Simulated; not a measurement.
The gradient vanishes at this geometry of C4H8Si.

```xyz
13

C      2.4071     0.4559     0.2032
C     -1.6551     0.5076     0.5777
C     -2.0432    -0.6011    -0.3598
C     -0.6262    -0.2456    -0.1641
Si     0.9969    -0.5133    -0.5294
H      2.0173     1.2103     0.8887
H      3.0886    -0.1967     0.7543
H      2.9855     0.9587    -0.5757
H     -1.8676     1.5291     0.2755
H     -1.7564     0.3318     1.6449
H     -2.5184    -0.3321    -1.2987
H     -2.4072    -1.5294     0.0707
H      1.3785    -1.5752    -1.4877
```
Charge 0, spin multiplicity 1.

Task: Is this stationary point a minimum or a saddle point for PBE0/def2-TZVP, restricted? Give the evidence from the Hessian.

Result: Minimum. Vibrational wavenumbers (cm⁻¹): 114, 115, 158, 224, 315, 444 (the lowest ones). Another start of this set ends 128.6 kJ/mol lower at this level (CC1=C[SiH2]C1; Cs).
